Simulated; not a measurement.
Tm2+, 67 electrons, occupied as [Xe] 4f13 (the NIST ground configuration).

Method: scalar-relativistic Kohn-Sham, OLYP, spin-polarised, spherical densities, finite nucleus; open shells are filled with parallel spins first (spin-orbit coupling, left out, can overturn this in heavy ions); Fermi nuclear charge, rms radius 5.2256 fm; computed with a radial shooting solver on a logarithmic mesh with Libxc functionals.

Energy parts (eV):
part                      energy
total                 -369267.03
kinetic                401268.58
electron-nucleus      -906550.73
Hartree                143907.24
exchange-correlation    -7892.12

Orbitals (lengths in bohr, moments of r in powers of bohr; <r^-3> diverges for s and p1/2):
orbital  occ.  eigenvalue (eV)  <r^-3>   <1/r>       <r^4>      <r>
1s up       1        -59284.30       -   79.06   8.084e-07  0.02002
1s down     1        -59284.30       -   79.06   8.084e-07  0.02002
2s up       1        -10020.56       -   18.42   0.0001249  0.08488
2s down     1        -10020.54       -   18.42   0.0001249  0.08488
2p up       3        -8851.720   15130   16.97  0.00009536  0.07541
2p down     3        -8851.708   15130   16.97  0.00009536  0.07541
3s up       1        -2264.114       -   6.801    0.004691   0.2210
3s down     1        -2263.629       -   6.802    0.004688   0.2209
3p up       3        -1910.034    3281   6.344    0.004965   0.2203
3p down     3        -1909.549    3282   6.345    0.004962   0.2202
3d up       5        -1473.009   433.9   6.013    0.003878   0.1998
3d down     5        -1472.639   434.1   6.014    0.003874   0.1997
4s up       1        -457.9315       -   2.874      0.1139   0.4977
4s down     1        -456.9628       -   2.874      0.1139   0.4978
4p up       3        -341.5282   743.0   2.626      0.1512   0.5283
4p down     3        -340.5761   742.6   2.626      0.1513   0.5283
4d up       5        -186.9646   82.59   2.321      0.2352   0.5712
4d down     5        -186.0221   82.52   2.320      0.2357   0.5714
4f up       7         -18.2345   11.58   1.702       2.451   0.7910
4f down     6         -17.4003   11.48   1.693       2.686   0.7999
5s up       1         -68.3465       -   1.081       4.285    1.226
5s down     1         -67.8890       -   1.077       4.333    1.229
5p up       3         -41.6549   91.93  0.8955       9.205    1.455
5p down     3         -41.3421   90.90  0.8919       9.345    1.460
5d up       0         -13.5585   3.464  0.5148       100.6    2.508
5d down     0         -13.4729   3.386  0.5111       103.1    2.524
6s up       0         -15.5783       -  0.3733       218.3    3.334
6s down     0         -15.5315       -  0.3724       220.6    3.342
6p up       0         -11.1420   10.48  0.3094       461.6    4.019
6p down     0         -11.1114   10.42  0.3086       467.2    4.031

The highest occupied level is 4f down at -17.400 eV. The density falls to 0.001 e/bohr^3 at r = 3.32 bohr. Spin moment in Bohr magnetons: 1. The electron density at the nucleus is 1.002e+06 e/bohr^3 (large components only). For comparison, the ionisation energy in NIST's Atomic Spectra Database is 23.66 eV (semi-empirical). In exact Kohn-Sham theory the highest level is minus the ionisation energy, but local and semilocal functionals leave it too shallow, through self-interaction and a potential that decays too fast; potentials with the right tail come closer.

Cost: the calculation behind this took 0.47 s on one thread (processor not recorded).
